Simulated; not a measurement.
Born–Oppenheimer molecular dynamics of H$_{12}$N$_{2}$Si$_{2}$ (16 atoms, charge 0, multiplicity 1). It starts from a rough guess of a transition structure, not a stationary point.

All numbers below come from UHF/STO-3G.

```
ensemble                      : NVE (velocity Verlet)
time step                     : 0.5 fs
steps asked                   : 150
starting velocities drawn for : 300 K
seed                          : 842009
```

Frames 5 fs apart, positions in Å, forces in eV/Å.

Velocities at 0.0 fs (Å/ps):

```
Si -2.17 -0.78 -3.46
H -21.01 18.52 17.78
H -31.43 -5.23 -43.84
H -1.13 -0.35 21.37
Si 1.48 -0.82 0.25
H -16.15 -25.36 -11.36
N 0.89 -1.34 -0.04
H 10.18 -3.23 15.67
N 4.15 2.51 3.87
H 9.82 17.04 13.12
H -8.16 0.60 1.49
H -18.24 4.75 3.08
H -1.18 31.61 15.71
H 5.08 -2.47 1.69
H 15.24 -4.78 -19.17
H 6.33 -2.64 20.64
```

```xyz
16
Properties=species:S:1:pos:R:3:forces:R:3 time_fs=0.0 energy_less_start_eV=0.000 T=300
Si -0.641 -0.620 -0.930 -3.01 1.05 3.12
H 0.934 -0.818 0.070 0.45 0.24 1.15
H -2.055 -0.426 -1.437 1.66 -0.03 0.52
H -0.692 -2.085 -0.845 0.56 1.08 -0.43
Si 0.520 0.794 -2.329 0.86 0.29 -1.06
H -0.253 0.070 1.800 1.46 -0.60 -0.26
N -1.266 0.190 0.928 4.63 -2.25 -2.00
H 1.192 -0.649 1.004 -1.07 0.32 -0.10
N 0.966 -0.236 2.263 -3.55 0.19 -4.06
H 0.786 0.094 -3.590 -0.23 0.51 0.99
H 1.821 1.250 -1.827 -1.11 -0.51 -0.20
H -0.207 2.015 -2.700 0.31 -1.12 0.53
H -2.074 -0.318 1.254 -1.19 -0.29 0.26
H -1.526 1.159 0.818 -0.71 1.03 -0.11
H 0.981 -0.973 2.951 0.26 -0.51 0.98
H 1.512 0.553 2.572 0.68 0.60 0.67
16
Properties=species:S:1:pos:R:3:forces:R:3 time_fs=5.0 energy_less_start_eV=-0.208 T=414
Si -0.665 -0.618 -0.935 -1.55 2.84 3.01
H 0.887 -0.729 0.221 0.63 -0.44 -0.74
H -1.973 -0.461 -1.550 0.20 0.03 0.46
H -0.638 -2.008 -0.795 0.44 -0.86 -0.29
Si 0.527 0.792 -2.329 -1.04 -1.00 1.31
H -0.181 -0.045 1.740 0.88 0.95 1.27
N -1.233 0.169 0.911 -0.46 -0.61 -1.55
H 1.129 -0.598 1.063 0.16 0.10 -1.43
N 0.964 -0.222 2.259 -1.14 -0.77 1.58
H 0.828 0.173 -3.522 0.18 -0.79 -1.32
H 1.730 1.226 -1.809 1.12 0.46 0.68
H -0.256 1.915 -2.628 -0.45 0.51 -0.04
H -2.148 -0.201 1.326 1.67 -0.15 -1.06
H -1.512 1.187 0.824 0.96 -1.02 -0.09
H 1.072 -1.028 2.934 -0.59 1.08 -0.99
H 1.543 0.537 2.691 -1.01 -0.34 -0.80
16
Properties=species:S:1:pos:R:3:forces:R:3 time_fs=10.0 energy_less_start_eV=-1.423 T=1085
Si -0.702 -0.595 -0.913 -1.08 1.37 2.26
H 0.995 -0.736 0.188 0.80 -0.84 -2.80
H -1.907 -0.490 -1.610 -1.24 -0.20 -0.24
H -0.479 -2.024 -0.815 0.05 0.84 -0.06
Si 0.531 0.783 -2.321 0.56 -0.79 0.64
H 0.065 0.002 1.933 -4.78 0.74 -0.85
N -1.188 0.132 0.861 1.77 -0.65 -3.69
H 1.097 -0.532 0.847 1.15 -0.16 0.58
N 0.941 -0.213 2.265 5.40 0.49 2.96
H 0.875 0.149 -3.608 -0.45 0.53 1.26
H 1.765 1.261 -1.697 -0.95 -0.21 -0.59
H -0.371 1.876 -2.550 0.48 -0.11 -0.15
H -2.062 -0.192 1.244 -1.21 -0.96 -0.11
H -1.347 1.139 0.789 0.01 0.55 -0.36
H 1.049 -1.014 2.843 -0.54 -1.29 0.86
H 1.430 0.548 2.708 0.04 0.70 0.28
16
Properties=species:S:1:pos:R:3:forces:R:3 time_fs=15.0 energy_less_start_eV=-2.383 T=1616
Si -0.748 -0.560 -0.875 -2.09 0.58 -3.15
H 1.325 -0.840 -0.168 0.97 -0.17 -0.12
H -2.054 -0.554 -1.665 1.72 -0.23 1.54
H -0.317 -1.918 -0.848 -0.41 0.05 0.21
Si 0.534 0.767 -2.305 -2.55 0.29 2.42
H -0.119 0.086 2.160 4.18 -1.65 -0.06
N -1.128 0.085 0.757 -0.94 -0.47 -1.53
H 1.289 -0.581 0.487 0.61 -0.07 0.72
N 0.955 -0.197 2.305 -4.03 1.18 -0.36
H 0.849 0.186 -3.522 0.27 -0.64 -1.00
H 1.675 1.277 -1.673 0.65 0.28 0.08
H -0.400 1.845 -2.514 0.70 -0.12 -0.32
H -2.046 -0.301 1.063 0.43 0.95 -0.25
H -1.180 1.112 0.689 -0.76 -0.24 0.29
H 0.917 -1.086 2.860 0.69 1.54 0.52
H 1.323 0.642 2.793 0.56 -1.26 1.03
16
Properties=species:S:1:pos:R:3:forces:R:3 time_fs=20.0 energy_less_start_eV=-2.643 T=1756
Si -0.805 -0.520 -0.862 4.71 -1.68 -6.23
H 1.879 -0.948 -0.474 -0.13 0.43 1.49
H -1.983 -0.677 -1.478 -2.78 -0.29 -1.51
H -0.232 -1.805 -0.840 -0.17 -0.59 0.25
Si 0.522 0.750 -2.273 -0.59 -0.47 0.56
H -0.026 -0.009 2.290 -2.06 1.17 -0.75
N -1.078 0.035 0.633 -3.03 2.89 4.71
H 1.621 -0.695 0.171 0.97 -0.61 -0.98
N 0.953 -0.167 2.351 2.70 -1.02 2.51
H 0.855 0.131 -3.543 -0.10 0.11 0.90
H 1.676 1.332 -1.658 -0.09 -0.35 -0.20
H -0.310 1.833 -2.563 -0.38 0.84 -0.50
H -2.038 -0.272 0.865 0.50 0.22 0.65
H -1.150 1.065 0.651 0.18 -0.39 0.33
H 0.922 -0.966 3.006 0.51 -0.96 -0.53
H 1.317 0.512 3.049 -0.25 0.71 -0.71
16
Properties=species:S:1:pos:R:3:forces:R:3 time_fs=25.0 energy_less_start_eV=-2.762 T=1823
Si -0.835 -0.497 -0.904 0.09 -4.84 -7.58
H 2.521 -1.053 -0.686 -1.00 0.42 1.43
H -2.222 -0.823 -1.466 2.34 0.81 0.40
H -0.202 -1.795 -0.783 -0.41 0.45 -0.22
Si 0.501 0.734 -2.235 -0.98 2.64 -0.94
H -0.044 0.046 2.294 0.74 -0.39 0.09
N -1.071 0.028 0.580 -1.50 2.76 5.52
H 2.070 -0.855 -0.122 1.27 -0.56 -1.25
N 0.971 -0.148 2.432 0.76 0.01 2.13
H 0.855 0.064 -3.437 0.07 -0.33 0.13
H 1.684 1.319 -1.667 -0.32 -0.55 0.12
H -0.252 1.929 -2.694 0.64 -1.33 0.49
H -2.001 -0.221 0.831 -1.37 -0.73 1.23
H -1.094 1.022 0.685 0.47 1.39 0.29
H 1.019 -0.998 3.035 -0.54 -0.35 -0.98
H 1.278 0.509 3.186 -0.26 0.59 -0.87
16
Properties=species:S:1:pos:R:3:forces:R:3 time_fs=30.0 energy_less_start_eV=-3.300 T=2121
Si -0.860 -0.509 -1.002 0.82 -0.62 2.04
H 3.161 -1.161 -0.849 -0.46 0.07 0.37
H -2.116 -0.825 -1.450 -1.55 -0.11 -1.33
H -0.238 -1.742 -0.767 0.40 -0.80 -0.37
Si 0.473 0.734 -2.204 1.00 -0.60 -1.30
H -0.027 0.059 2.239 3.37 -1.12 0.61
N -1.102 0.071 0.619 -1.65 1.06 1.26
H 2.592 -1.044 -0.417 0.53 -0.13 -0.31
N 1.006 -0.132 2.547 -3.47 0.64 -2.79
H 0.871 -0.076 -3.295 0.06 -0.13 -0.19
H 1.659 1.198 -1.629 0.48 0.07 0.81
H -0.112 1.838 -2.764 -1.05 1.42 -0.58
H -2.040 -0.235 1.004 1.60 1.13 -0.53
H -0.964 1.097 0.769 -0.82 -1.16 -0.17
H 1.037 -1.111 2.882 0.23 1.14 1.09
H 1.212 0.632 3.191 0.51 -0.87 1.39
16
Properties=species:S:1:pos:R:3:forces:R:3 time_fs=35.0 energy_less_start_eV=-3.079 T=2001
Si -0.882 -0.530 -1.088 -2.84 -0.75 5.44
H 3.779 -1.276 -1.001 1.26 -0.08 -0.59
H -2.201 -0.811 -1.669 1.10 0.34 0.23
H -0.225 -1.800 -0.846 -0.40 0.53 -0.41
Si 0.453 0.736 -2.185 2.44 1.19 -2.55
H 0.192 -0.043 2.196 -4.88 1.20 -2.32
N -1.147 0.128 0.673 1.91 -1.71 -3.48
H 3.155 -1.243 -0.710 -1.23 0.06 0.60
N 1.028 -0.108 2.635 5.50 -0.17 1.64
H 0.896 -0.226 -3.189 -0.18 1.00 0.31
H 1.674 1.076 -1.449 -1.23 0.00 -0.41
H -0.118 1.905 -2.883 0.52 -1.10 0.88
H -1.977 -0.108 1.173 -1.51 -0.45 0.27
H -0.960 1.101 0.840 -0.06 1.05 -0.30
H 1.100 -1.056 2.953 0.39 -0.84 0.83
H 1.215 0.551 3.398 -0.78 -0.30 -0.16
16
Properties=species:S:1:pos:R:3:forces:R:3 time_fs=40.0 energy_less_start_eV=-2.691 T=1786
Si -0.923 -0.555 -1.130 -3.01 1.66 4.32
H 4.392 -1.396 -1.156 1.74 0.11 -0.43
H -2.171 -0.752 -1.876 0.76 0.10 0.91
H -0.273 -1.798 -1.002 -0.04 -0.50 0.27
Si 0.450 0.745 -2.184 0.31 -0.76 0.01
H 0.163 -0.021 2.075 2.65 -0.49 2.82
N -1.175 0.164 0.686 0.41 -0.95 -1.87
H 3.730 -1.441 -0.995 -1.73 -0.12 0.43
N 1.082 -0.089 2.717 -0.79 -0.67 0.42
H 0.913 -0.210 -3.073 0.73 -0.34 -1.33
H 1.497 0.978 -1.307 0.89 0.85 0.52
H -0.066 1.836 -2.865 -0.31 1.05 -0.35
H -2.031 -0.009 1.260 0.40 -0.38 -1.32
H -1.020 1.185 0.809 -0.14 -0.61 -0.94
H 1.206 -1.049 3.148 -0.80 0.63 -1.68
H 1.045 0.434 3.636 -1.07 0.42 -1.77
16
Properties=species:S:1:pos:R:3:forces:R:3 time_fs=45.0 energy_less_start_eV=-3.235 T=2083
Si -0.984 -0.568 -1.132 1.07 1.64 3.70
H 5.005 -1.516 -1.309 0.01 0.00 0.00
H -2.077 -0.676 -1.960 -1.90 -0.23 -0.23
H -0.356 -1.860 -1.107 -0.43 0.27 0.51
Si 0.454 0.748 -2.187 1.43 -0.79 -0.06
H 0.327 -0.054 2.242 -1.32 -0.27 -2.65
N -1.189 0.178 0.657 0.14 -1.62 -2.97
H 4.305 -1.641 -1.281 -0.01 0.00 0.00
N 1.143 -0.075 2.814 0.45 1.44 0.19
H 1.048 -0.176 -3.164 -0.22 1.20 0.69
H 1.422 1.046 -1.132 -0.38 0.28 -1.23
H -0.046 1.917 -2.871 0.21 -0.45 0.48
H -2.104 -0.003 1.124 0.39 0.12 -0.73
H -1.108 1.211 0.586 -0.32 -0.42 -0.03
H 1.188 -1.045 3.088 0.17 -1.22 0.84
H 0.710 0.424 3.592 0.70 0.05 1.50
16
Properties=species:S:1:pos:R:3:forces:R:3 time_fs=50.0 energy_less_start_eV=-3.525 T=2245
Si -1.042 -0.567 -1.106 -0.86 0.77 -1.59
H 5.602 -1.636 -1.455 -1.50 -0.44 -0.25
H -2.282 -0.642 -1.996 1.56 0.21 2.05
H -0.521 -1.893 -1.093 -0.15 -0.03 0.49
Si 0.467 0.745 -2.188 -0.87 0.65 0.53
H 0.460 -0.117 2.118 1.78 0.91 0.88
N -1.198 0.167 0.576 0.16 -0.89 -2.48
H 4.897 -1.841 -1.575 1.50 0.44 0.25
N 1.196 -0.050 2.915 -4.01 -1.34 -0.68
H 1.176 0.058 -3.176 0.49 -0.51 -0.45
H 1.324 1.193 -1.167 0.69 0.10 0.18
H -0.013 1.952 -2.808 -0.28 -0.54 0.22
H -2.154 -0.006 0.876 -0.88 -0.38 0.72
H -1.242 1.169 0.356 0.22 0.56 0.43
H 1.175 -1.097 3.123 0.53 1.37 0.60
H 0.524 0.349 3.664 1.63 -0.90 -0.89
16
Properties=species:S:1:pos:R:3:forces:R:3 time_fs=55.0 energy_less_start_eV=-3.218 T=2077
Si -1.100 -0.560 -1.091 4.34 -0.87 -2.22
H 6.166 -1.763 -1.603 -1.46 -0.61 -0.60
H -2.302 -0.568 -1.686 -2.60 0.16 -1.48
H -0.724 -1.926 -0.972 0.13 -0.05 0.04
Si 0.477 0.745 -2.185 0.86 -0.22 0.52
H 0.867 -0.017 1.998 -0.48 0.05 2.30
N -1.216 0.145 0.461 -3.31 2.20 1.72
H 5.523 -2.034 -1.867 1.46 0.61 0.60
N 1.204 -0.041 3.008 2.09 -1.03 -1.80
H 1.361 0.235 -3.219 -0.78 -0.26 0.63
H 1.339 1.349 -1.207 -0.11 -0.67 0.04
H -0.066 1.915 -2.719 -0.92 0.41 -0.60
H -2.234 -0.059 0.721 1.87 0.07 0.52
H -1.336 1.169 0.232 0.60 -0.79 0.86
H 1.291 -1.021 3.285 0.68 -0.81 -0.88
H 0.535 0.211 3.697 -2.38 1.81 0.36
```

Of the whole run (75 fs, mean temperature of the second half 2019 K): The conserved energy stayed within 0.71 meV per atom of its start (net change -0.37 meV per atom), so the integration is sound. The system heated up, since it started high on the potential surface and ran downhill. A run of 0.075 ps of so small a system gives no equilibrium averages. The orbitals stay closed-shell, which can raise the energy where a bond breaks towards radicals; this wasn't checked here. Limits of this set-up: minimal basis.

The run took 12 min on 1 thread of Intel(R) Xeon(R) Processor @ 2.50GHz (Skylake/Cascade Lake) (shared host), peak memory 0.11 GiB.
